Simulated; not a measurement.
Cf49+, 49 electrons, occupied as [Kr] 4d10 4f3. All-electron calculation, Dirac Kohn-Sham, PBE, spin-unpolarised, spherical densities, finite nucleus; open shells fill j = l - 1/2 first; Fermi nuclear charge, rms radius 5.84 fm (estimated from 0.836 A^(1/3) + 0.57 fm). Program: a radial shooting solver on a logarithmic mesh with Libxc functionals.

Radial electron density D(r) = 4 pi r^2 rho(r):

r (bohr)   D(r) (e/bohr)
0.0006522          18.92
0.0007354          22.10
0.0008291          25.75
0.0009349          29.91
0.001054           34.64
0.001188           39.98
0.00134            45.98
0.001511           52.65
0.001703           60.03
0.001905           67.54
0.002148           76.22
0.002422           85.48
0.002731           95.21
0.003079           105.2
0.003472           115.3
0.003914           125.1
0.004413           134.3
0.004976           142.6
0.00561            149.4
0.006326           154.4
0.007132           157.3
0.008042           157.8
0.009067           156.1
0.01022            152.5
0.01153            147.6
0.013              142.5
0.01465            138.5
0.01652            136.9
0.01863            138.9
0.021              145.0
0.02349            154.1
0.02649            166.3
0.02986            178.8
0.03367            188.4
0.03796            192.6
0.0428             189.9
0.04826            181.1
0.05441            169.5
0.06135            159.9
0.06917            156.9
0.07799            162.4
0.08794            173.3
0.09915            182.7
0.1118             182.4
0.126              167.9
0.1421             142.0
0.1602             114.0
0.1807             94.79
0.2037             89.82
0.2297             95.29
0.259              100.8
0.2896             97.21
0.3266             81.32
0.3682             57.57
0.4151             34.00
0.4681             16.54
0.5278             6.522
0.595              2.046
0.6709            0.4981
0.7564           0.09148
0.8529           0.01229
0.9616          0.001167

D(r) has 4 maxima, at r = 0.00779, 0.0386, 0.105, 0.263 bohr, and minima at 0.0165, 0.0681, 0.200 bohr, inside which lie 2.11, 10.91, 29.71 electrons.

Time and hardware: the run behind this took 0.1 s of wall time on one thread (processor not recorded).
